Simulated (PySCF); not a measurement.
C$_{7}$H$_{15}$, charge +1, singlet, at a GFN2-xTB geometry (a state made from the parent by changing its charge); DF-BLYP/6-31G in PySCF.

Input for PySCF:
```python
from pyscf import gto, scf, dft

mol = gto.M(
    atom='''
C     3.277904   -0.658784   -0.147975
C     2.417740    0.446063    0.191996
C     1.256030    0.348610    1.008346
C     0.270624    0.089152   -0.209985
C    -1.160491    0.165201    0.332533
C    -2.145597   -0.154466   -0.795152
C    -3.571575   -0.092304   -0.258768
H     2.942749   -1.616496    0.243580
H     4.260830   -0.427247    0.288466
H     3.485902   -0.713984   -1.219843
H     2.641777    1.406227   -0.263368
H     1.219701   -0.505826    1.679462
H     0.953194    1.268175    1.502373
H     0.388692    0.839474   -0.992595
H     0.456643   -0.898661   -0.629017
H    -1.365154    1.163267    0.720078
H    -1.288288   -0.551536    1.144235
H    -2.027510    0.564413   -1.606884
H    -1.947585   -1.151305   -1.191238
H    -3.801766    0.899337    0.121351
H    -4.267031   -0.321962   -1.061972
H    -3.719960   -0.814711    0.539412
''',
    basis='6-31g',
    charge=1,
    spin=0,
    verbose=4,
)

mf = dft.RKS(mol)
mf.xc = 'blyp'
mf.diis = False
mf.damp = 0.3
mf.diis_start_cycle = 200
mf.max_cycle = 150
mf = mf.density_fit(auxbasis='def2-universal-jkfit')
mf.kernel()
```

Problem. Write the output that PySCF gives for this input, abridged.

Solution. 
```
PySCF version 2.14.0

[INPUT] verbose = 4
[INPUT] num. atoms = 22
[INPUT] num. electrons = 56
[INPUT] charge = 1
[INPUT] spin (= nelec alpha-beta = 2S) = 0
[INPUT] symmetry False subgroup None
[INPUT] Mole.unit = angstrom
[INPUT] Symbol           X                Y                Z      unit          X                Y                Z       unit  Magmom
[...]
nuclear repulsion = 306.569275290338
number of shells = 65
number of NR pGTOs = 214
number of NR cGTOs = 93
basis = 6-31g
ecp = {}

******** <class 'pyscf.df.df_jk.DFRKS'> ********
method = DFRKS
initial guess = minao
damping factor = 0.3
level_shift factor = 0
DIIS disabled
SCF conv_tol = 1e-09
SCF conv_tol_grad = None
SCF max_cycles = 150
direct_scf = False
XC library pyscf.dft.libxc version 7.1.2
    S. Lehtola, C. Steigemann, M. J. T. Oliveira, and M. A. L. Marques,  SoftwareX 7, 1–5 (2018)
XC functionals = blyp
    A. D. Becke,  Phys. Rev. A 38, 3098 (1988)
    C. Lee, W. Yang, and R. G. Parr,  Phys. Rev. B 37, 785 (1988)
    B. Miehlich, A. Savin, H. Stoll, and H. Preuss,  Chem. Phys. Lett. 157, 200 (1989)
radial grids:
    Treutler-Ahlrichs [JCP 102, 346 (1995); DOI:10.1063/1.469408] (M4) radial grids

becke partition: Becke, JCP 88, 2547 (1988); DOI:10.1063/1.454033
pruning grids: <function nwchem_prune>
grids dens level: 3
symmetrized grids: False
atomic radii adjust function: <function treutler_atomic_radii_adjust>
small_rho_cutoff = 0
Set gradient conv threshold to 3.16228e-05
Initial guess from minao.
tot grids = 245952
init E= -275.707483675739
[...]
cycle= 1 E= -275.111148764399  delta_E= 0.596  |g|= 0.633  |ddm|=  3.9
[...]
cycle= 2 E= -274.85619156362  delta_E= 0.255  |g|= 1.07  |ddm|= 1.74
[...]
cycle= 3 E= -274.784149041617  delta_E= 0.072  |g|= 1.19  |ddm|= 2.36
[...]
cycle= 4 E= -273.472212614093  delta_E= 1.31  |g|=  2.1  |ddm|= 3.17
[...]
cycle= 5 E= -263.57111991505  delta_E=  9.9  |g|= 4.96  |ddm|= 17.5
[...]
cycle= 6 E= -175.474659559094  delta_E= 88.1  |g|= 10.6  |ddm|=   42
[...]
cycle= 7 E= -138.489124565817  delta_E=   37  |g|= 8.51  |ddm|= 58.5
[...]
cycle= 8 E= -175.417892682668  delta_E= -36.9  |g|= 8.47  |ddm|= 48.5
[...]
cycle= 9 E= -148.228803873177  delta_E= 27.2  |g|= 8.95  |ddm|= 29.4
[...]
cycle= 10 E= -165.798855167049  delta_E= -17.6  |g|= 8.58  |ddm|= 29.5
[...]
cycle= 11 E= -151.909317101041  delta_E= 13.9  |g|= 9.24  |ddm|= 28.5
[...]
cycle= 12 E= -168.941339002747  delta_E=  -17  |g|= 8.78  |ddm|=   28
[...]
cycle= 13 E= -144.290939137057  delta_E= 24.7  |g|= 9.48  |ddm|= 43.4
[...]
cycle= 14 E= -171.446846876925  delta_E= -27.2  |g|= 9.06  |ddm|= 43.3
[...]
cycle= 15 E= -151.787133396132  delta_E= 19.7  |g|= 9.12  |ddm|= 27.8
[...]
cycle= 16 E= -166.797974546119  delta_E=  -15  |g|= 8.61  |ddm|= 27.9
[...]
cycle= 17 E= -147.997066863101  delta_E= 18.8  |g|= 9.34  |ddm|= 27.9
[...]
cycle= 18 E= -170.343325371078  delta_E= -22.3  |g|= 8.81  |ddm|= 28.4
[...]
cycle= 19 E= -149.418042743971  delta_E= 20.9  |g|= 9.47  |ddm|= 28.3
[...]
cycle= 20 E= -167.139152133948  delta_E= -17.7  |g|= 8.73  |ddm|= 27.6
[...]
cycle= 21 E= -149.59010725623  delta_E= 17.5  |g|= 9.53  |ddm|= 27.8
[...]
cycle= 22 E= -169.826937817337  delta_E= -20.2  |g|= 8.74  |ddm|= 28.5
[...]
cycle= 23 E= -149.057953409992  delta_E= 20.8  |g|= 9.44  |ddm|= 28.3
[...]
cycle= 24 E= -167.488382966595  delta_E= -18.4  |g|=  8.8  |ddm|= 27.6
[...]
cycle= 25 E= -150.030354508164  delta_E= 17.5  |g|= 9.49  |ddm|=   28
[...]
cycle= 26 E= -169.601169001196  delta_E= -19.6  |g|= 8.76  |ddm|= 28.5
[...]
cycle= 27 E= -148.689057184868  delta_E= 20.9  |g|= 9.44  |ddm|= 28.3
[...]
cycle= 28 E= -167.817182194619  delta_E= -19.1  |g|= 8.85  |ddm|= 27.6
[...]
cycle= 29 E= -149.460705269771  delta_E= 18.4  |g|= 9.53  |ddm|= 27.6
[...]
cycle= 30 E= -169.57774881909  delta_E= -20.1  |g|= 8.77  |ddm|= 28.1
[...]
cycle= 31 E= -148.615808111077  delta_E=   21  |g|= 9.49  |ddm|= 28.3
[...]
cycle= 32 E= -167.982988452059  delta_E= -19.4  |g|= 8.84  |ddm|= 27.7
[...]
cycle= 33 E= -149.325718811972  delta_E= 18.7  |g|= 9.54  |ddm|= 27.5
[...]
cycle= 34 E= -169.349999151984  delta_E=  -20  |g|= 8.81  |ddm|=   28
[...]
cycle= 35 E= -148.577249065742  delta_E= 20.8  |g|= 9.47  |ddm|= 28.2
[...]
cycle= 36 E= -168.457258666461  delta_E= -19.9  |g|= 8.84  |ddm|= 27.8
[...]
cycle= 37 E= -149.318138700442  delta_E= 19.1  |g|= 9.54  |ddm|= 27.6
[...]
cycle= 38 E= -168.575011411273  delta_E= -19.3  |g|= 8.86  |ddm|= 27.8
[...]
cycle= 39 E= -148.667299362374  delta_E= 19.9  |g|= 9.47  |ddm|=   28
[...]
cycle= 40 E= -169.349467438788  delta_E= -20.7  |g|= 8.76  |ddm|= 28.4
[...]
cycle= 41 E= -149.340059383817  delta_E=   20  |g|= 9.53  |ddm|= 28.1
[...]
cycle= 42 E= -167.669723433513  delta_E= -18.3  |g|=  8.8  |ddm|= 27.8
[...]
cycle= 43 E= -148.930068066892  delta_E= 18.7  |g|=  9.5  |ddm|=   28
[...]
cycle= 44 E= -169.590478424229  delta_E= -20.7  |g|= 8.74  |ddm|= 28.4
[...]
cycle= 45 E= -149.325359680572  delta_E= 20.3  |g|= 9.51  |ddm|= 28.2
[...]
cycle= 46 E= -167.523413863346  delta_E= -18.2  |g|= 8.78  |ddm|= 27.9
[...]
cycle= 47 E= -149.069939478987  delta_E= 18.5  |g|= 9.51  |ddm|= 28.1
[...]
cycle= 48 E= -169.627764802225  delta_E= -20.6  |g|= 8.74  |ddm|= 28.4
[...]
cycle= 49 E= -149.303932242607  delta_E= 20.3  |g|= 9.49  |ddm|= 28.2
[...]
cycle= 50 E= -167.519731298595  delta_E= -18.2  |g|= 8.79  |ddm|= 27.9
[...]
cycle= 51 E= -149.145878356196  delta_E= 18.4  |g|= 9.51  |ddm|=   28
[...]
cycle= 52 E= -169.640106178634  delta_E= -20.5  |g|= 8.74  |ddm|= 28.4
[...]
cycle= 53 E= -149.295278879296  delta_E= 20.3  |g|= 9.48  |ddm|= 28.2
[...]
cycle= 54 E= -167.521858701525  delta_E= -18.2  |g|= 8.79  |ddm|= 27.8
[...]
cycle= 55 E= -149.208405816241  delta_E= 18.3  |g|=  9.5  |ddm|=   28
[...]
cycle= 56 E= -169.651074238631  delta_E= -20.4  |g|= 8.74  |ddm|= 28.4
[...]
cycle= 57 E= -149.286625232362  delta_E= 20.4  |g|= 9.48  |ddm|= 28.2
[...]
cycle= 58 E= -167.525236709949  delta_E= -18.2  |g|= 8.79  |ddm|= 27.8
[...]
[...]
[...]
cycle= 74 E= -167.960248624268  delta_E= -19.4  |g|= 8.84  |ddm|= 27.7
[...]
cycle= 75 E= -149.341854366744  delta_E= 18.6  |g|= 9.55  |ddm|= 27.5
[...]
cycle= 76 E= -169.354196009475  delta_E=  -20  |g|= 8.81  |ddm|=   28
[...]
cycle= 77 E= -148.566092371405  delta_E= 20.8  |g|= 9.47  |ddm|= 28.2
[...]
cycle= 78 E= -168.460446941906  delta_E= -19.9  |g|= 8.84  |ddm|= 27.8
[...]
cycle= 79 E= -149.326877495503  delta_E= 19.1  |g|= 9.54  |ddm|= 27.6
[...]
cycle= 80 E= -168.56374321017  delta_E= -19.2  |g|= 8.86  |ddm|= 27.8
[...]
cycle= 81 E= -148.666222297851  delta_E= 19.9  |g|= 9.47  |ddm|=   28
[...]
cycle= 82 E= -169.354290782718  delta_E= -20.7  |g|= 8.76  |ddm|= 28.4
[...]
cycle= 83 E= -149.343009426263  delta_E=   20  |g|= 9.53  |ddm|= 28.1
[...]
cycle= 84 E= -167.665539109313  delta_E= -18.3  |g|=  8.8  |ddm|= 27.8
[...]
cycle= 85 E= -148.931583397535  delta_E= 18.7  |g|=  9.5  |ddm|=   28
[...]
cycle= 86 E= -169.591284578961  delta_E= -20.7  |g|= 8.74  |ddm|= 28.4
[...]
cycle= 87 E= -149.325484822938  delta_E= 20.3  |g|= 9.51  |ddm|= 28.2
[...]
cycle= 88 E= -167.523264536658  delta_E= -18.2  |g|= 8.78  |ddm|= 27.9
[...]
cycle= 89 E= -149.07105093658  delta_E= 18.5  |g|= 9.51  |ddm|= 28.1
[...]
cycle= 90 E= -169.627945532348  delta_E= -20.6  |g|= 8.74  |ddm|= 28.4
[...]
cycle= 91 E= -149.303922213055  delta_E= 20.3  |g|= 9.49  |ddm|= 28.2
[...]
cycle= 92 E= -167.519774884917  delta_E= -18.2  |g|= 8.79  |ddm|= 27.8
[...]
cycle= 93 E= -149.146811901124  delta_E= 18.4  |g|= 9.51  |ddm|=   28
[...]
cycle= 94 E= -169.640264958229  delta_E= -20.5  |g|= 8.74  |ddm|= 28.4
[...]
cycle= 95 E= -149.295211885628  delta_E= 20.3  |g|= 9.48  |ddm|= 28.2
[...]
cycle= 96 E= -167.521906189642  delta_E= -18.2  |g|= 8.79  |ddm|= 27.8
[...]
cycle= 97 E= -149.20944137489  delta_E= 18.3  |g|=  9.5  |ddm|=   28
[...]
cycle= 98 E= -169.651257912129  delta_E= -20.4  |g|= 8.74  |ddm|= 28.4
[...]
cycle= 99 E= -149.286447776188  delta_E= 20.4  |g|= 9.48  |ddm|= 28.2
[...]
cycle= 100 E= -167.52531649852  delta_E= -18.2  |g|= 8.79  |ddm|= 27.8
[...]
cycle= 101 E= -149.28558225118  delta_E= 18.2  |g|=  9.5  |ddm|=   28
[...]
cycle= 102 E= -169.66472116197  delta_E= -20.4  |g|= 8.74  |ddm|= 28.4
[...]
cycle= 103 E= -149.264039656886  delta_E= 20.4  |g|= 9.47  |ddm|= 28.2
[...]
cycle= 104 E= -167.533360435972  delta_E= -18.3  |g|=  8.8  |ddm|= 27.7
[...]
cycle= 105 E= -149.418046637632  delta_E= 18.1  |g|= 9.48  |ddm|= 27.9
[...]
cycle= 106 E= -169.685034755205  delta_E= -20.3  |g|= 8.75  |ddm|= 28.4
[...]
cycle= 107 E= -149.15569468196  delta_E= 20.5  |g|= 9.47  |ddm|= 28.2
[...]
cycle= 108 E= -167.566074993558  delta_E= -18.4  |g|=  8.8  |ddm|= 27.7
[...]
cycle= 109 E= -149.550284751773  delta_E=   18  |g|= 9.48  |ddm|= 27.8
[...]
cycle= 110 E= -169.705988455682  delta_E= -20.2  |g|= 8.76  |ddm|= 28.3
[...]
cycle= 111 E= -148.777613384474  delta_E= 20.9  |g|= 9.49  |ddm|= 28.3
[...]
cycle= 112 E= -167.715206180497  delta_E= -18.9  |g|= 8.82  |ddm|= 27.6
[...]
cycle= 113 E= -149.353613813976  delta_E= 18.4  |g|= 9.54  |ddm|= 27.6
[...]
cycle= 114 E= -169.648942381311  delta_E= -20.3  |g|= 8.77  |ddm|= 28.1
[...]
cycle= 115 E= -148.582462778878  delta_E= 21.1  |g|= 9.48  |ddm|= 28.3
[...]
cycle= 116 E= -167.965282418421  delta_E= -19.4  |g|= 8.84  |ddm|= 27.7
[...]
cycle= 117 E= -149.341979141435  delta_E= 18.6  |g|= 9.55  |ddm|= 27.5
[...]
cycle= 118 E= -169.346803059323  delta_E=  -20  |g|= 8.81  |ddm|=   28
[...]
cycle= 119 E= -148.566457884566  delta_E= 20.8  |g|= 9.47  |ddm|= 28.2
[...]
cycle= 120 E= -168.472584936408  delta_E= -19.9  |g|= 8.84  |ddm|= 27.8
[...]
cycle= 121 E= -149.326439940428  delta_E= 19.1  |g|= 9.54  |ddm|= 27.6
[...]
cycle= 122 E= -168.546095550451  delta_E= -19.2  |g|= 8.86  |ddm|= 27.8
[...]
cycle= 123 E= -148.669579354616  delta_E= 19.9  |g|= 9.47  |ddm|=   28
[...]
cycle= 124 E= -169.363176340161  delta_E= -20.7  |g|= 8.75  |ddm|= 28.4
[...]
cycle= 125 E= -149.343876161174  delta_E=   20  |g|= 9.53  |ddm|= 28.1
[...]
cycle= 126 E= -167.658838339892  delta_E= -18.3  |g|=  8.8  |ddm|= 27.8
[...]
cycle= 127 E= -148.934869155892  delta_E= 18.7  |g|=  9.5  |ddm|=   28
[...]
cycle= 128 E= -169.592650865584  delta_E= -20.7  |g|= 8.74  |ddm|= 28.4
[...]
cycle= 129 E= -149.324852108876  delta_E= 20.3  |g|= 9.51  |ddm|= 28.2
[...]
cycle= 130 E= -167.522975780472  delta_E= -18.2  |g|= 8.78  |ddm|= 27.9
[...]
cycle= 131 E= -149.072610660716  delta_E= 18.5  |g|= 9.51  |ddm|= 28.1
[...]
cycle= 132 E= -169.628191958934  delta_E= -20.6  |g|= 8.74  |ddm|= 28.4
[...]
cycle= 133 E= -149.303721094636  delta_E= 20.3  |g|= 9.49  |ddm|= 28.2
[...]
cycle= 134 E= -167.519803466581  delta_E= -18.2  |g|= 8.79  |ddm|= 27.8
[...]
cycle= 135 E= -149.14784482105  delta_E= 18.4  |g|= 9.51  |ddm|=   28
[...]
cycle= 136 E= -169.640440769113  delta_E= -20.5  |g|= 8.74  |ddm|= 28.4
[...]
cycle= 137 E= -149.295091021171  delta_E= 20.3  |g|= 9.48  |ddm|= 28.2
[...]
cycle= 138 E= -167.521946958819  delta_E= -18.2  |g|= 8.79  |ddm|= 27.8
[...]
cycle= 139 E= -149.210487731943  delta_E= 18.3  |g|=  9.5  |ddm|=   28
[...]
cycle= 140 E= -169.651444099292  delta_E= -20.4  |g|= 8.74  |ddm|= 28.4
[...]
cycle= 141 E= -149.286254973904  delta_E= 20.4  |g|= 9.48  |ddm|= 28.2
[...]
cycle= 142 E= -167.525392826409  delta_E= -18.2  |g|= 8.79  |ddm|= 27.8
[...]
cycle= 143 E= -149.287087588557  delta_E= 18.2  |g|=  9.5  |ddm|=   28
[...]
cycle= 144 E= -169.664982373952  delta_E= -20.4  |g|= 8.74  |ddm|= 28.4
[...]
cycle= 145 E= -149.263370123445  delta_E= 20.4  |g|= 9.47  |ddm|= 28.2
[...]
cycle= 146 E= -167.533578884751  delta_E= -18.3  |g|=  8.8  |ddm|= 27.7
[...]
cycle= 147 E= -149.421085008928  delta_E= 18.1  |g|= 9.48  |ddm|= 27.9
[...]
cycle= 148 E= -169.685404643096  delta_E= -20.3  |g|= 8.75  |ddm|= 28.4
[...]
cycle= 149 E= -149.151963644352  delta_E= 20.5  |g|= 9.47  |ddm|= 28.2
[...]
cycle= 150 E= -167.567218846468  delta_E= -18.4  |g|=  8.8  |ddm|= 27.7
SCF not converged.
SCF energy = -167.567218846468
```

Convergence was not reached.
